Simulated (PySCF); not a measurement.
Screening by computed properties: pick the candidate that meets the target.

All species are isolated and taken at one optimised geometry, non-relativistic unless stated; the electronic structure was computed with PySCF and density fitting.

The conformers computed, where there is a choice (atom-mapped SMILES and torsion angles):
- `[CH2:1]=[CH:2][c:3]1[p:4][cH:5][o:6][c:7]1[C:8]([CH3:9])=[O:10]`: C1–C2–C3–P4 1°, O6–C7–C8–C9 0°
- `[CH:1]#[C:2][c:3]1[cH:4][cH:5][p:6][c:7]([C:8]([F:9])([F:10])[F:11])[cH:12]1`: P6–C7–C8–F9 121°
- `[CH3:1][C:2](=[O:3])[c:4]1[o:5][c:6]2[cH:7][cH:8][cH:9][cH:10][c:11]2[p:12]1`: C1–C2–C4–O5 0°
- `[CH2:1]=[C:2]([SiH2:3][O:4][C:5]([CH3:6])=[S:7])[CH:8]1[CH2:9][CH2:10]1`: C1–C2–Si3–O4 -3°, C2–Si3–O4–C5 -179°, Si3–O4–C5–C6 179°, C1–C2–C8–C9 -28°

The conformers of `C=C(C)[C@@H]1CS[Si@@H](O)C1=C` aren't listed.

Question: Wanted: HOMO energy below -7.2 eV (PBE0/pcSseg-1) and HOMO–LUMO gap below 5.5 eV (PBE0/pcSseg-1), at GFN2-xTB geometries. Which candidate meets both?
A. `C=Cc1pcoc1C(C)=O`
B. `C1C(Cl)=C1F`
C. `CC(=O)c1oc2ccccc2p1`
D. `C#Cc1ccpc(C(F)(F)F)c1`
E. `C=C(C)[C@@H]1CS[Si@@H](O)C1=C`

Answer: D. Computed values:
| species | HOMO energy | HOMO–LUMO gap |
| --- | --- | --- |
| C#Cc1ccpc(C(F)(F)F)c1 | -7.35 eV | 4.83 eV |
| C1C(Cl)=C1F | -7.25 eV | 7.54 eV |
| C=Cc1pcoc1C(C)=O | -7.07 eV | 4.97 eV |
| CC(=O)c1oc2ccccc2p1 | -6.91 eV | 4.36 eV |
| C=C(C)[C@@H]1CS[Si@@H](O)C1=C | -6.71 eV | 6.00 eV |

Question: Wanted: dipole moment above 2 D (PBE0/pcSseg-1) and smallest rotational constant below 0.4 GHz (GFN2-xTB), at GFN2-xTB geometries. Which candidate meets both?
A. `C=C([SiH2]OC(C)=S)C1CC1`
B. `C=Cc1pcoc1C(C)=O`
C. `FC1=C(Cl)C1`
D. `C#Cc1ccpc(C(F)(F)F)c1`

Answer: A. Computed values:
```csv
species,dipole moment,smallest rotational constant
FC1=C(Cl)C1,0.89 D,1.886 GHz
C=Cc1pcoc1C(C)=O,2.39 D,0.653 GHz
C=C([SiH2]OC(C)=S)C1CC1,2.62 D,0.382 GHz
C#Cc1ccpc(C(F)(F)F)c1,3.53 D,0.439 GHz
```

Run times: 6 timed runs behind this (PBE0/pcSseg-1 NMR shielding; inputs of 7 to 22 atoms) took 14 s to 3.1 min of wall time each (median 1.7 min), on one thread of various AMD EPYC, Arm Neoverse and Intel Xeon processors (where recorded). Some hosts were shared, so the times are rough.
